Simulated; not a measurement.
Mean bond length (Å) of eight compounds of closed-shell metals: PBE-D3(BJ) beside PBE0-D3(BJ), computed with an electronic-structure code for isolated molecules in the bases named; differences from unrounded values. The eight are the first of their class met in an unordered collection, after screening for sound electronic states; none was chosen by its value. Each level has its own optimised geometry.

```
molecule                                                                                                                                               basis  PBE0-D3(BJ)  PBE-D3(BJ)  difference
------------------------------------------------------------------------------------------------------------------------------------------------  ----------  -----------  ----------  ----------
Al(Me)2(F) (C2H6AlF), SMILES [CH3][Al]([CH3])[F]                                                                                                    def2-SVP        1.353       1.363       0.009
BeH₂, SMILES [BeH2]                                                                                                                               def2-TZVPD        1.336       1.341       0.005
Al(Cl)(H)(iPr) (C3H8AlCl), SMILES C[CH](C)[AlH][Cl]                                                                                                 def2-SVP        1.371       1.380       0.009
CH₆AlClO₂Si, SMILES [OH][Al]([OH])[CH2][SiH2]Cl                                                                                                     def2-SVP        1.488       1.501       0.012
Al(Me)(OH)2(OH2) (CH7AlO3), SMILES O.[CH3][Al]([OH])[OH] (of its parts, which are bonded in the computed structure), neutral, multiplicity 1        def2-SVP        1.327       1.341       0.015
Ga(F)2(OH)(AsH3) (AsF2GaH4O), SMILES [AsH3].[OH][Ga]([F])[F] (of its parts, which are bonded in the computed structure), neutral, multiplicity 1    def2-SVP        1.674       1.693       0.019
Al(PH2)3 (AlH₆P₃), SMILES [PH2][Al]([PH2])[PH2]                                                                                                     def2-SVP        1.730       1.744       0.014
CHAlF₄O, SMILES F[C]([Al]([OH])[F])(F)F                                                                                                             def2-SVP        1.476       1.492       0.016
```

PBE-D3(BJ) lies below PBE0-D3(BJ) in 0 and above it in 8 of the eight; the mean signed difference is 0.012 and the largest 0.019 Å.
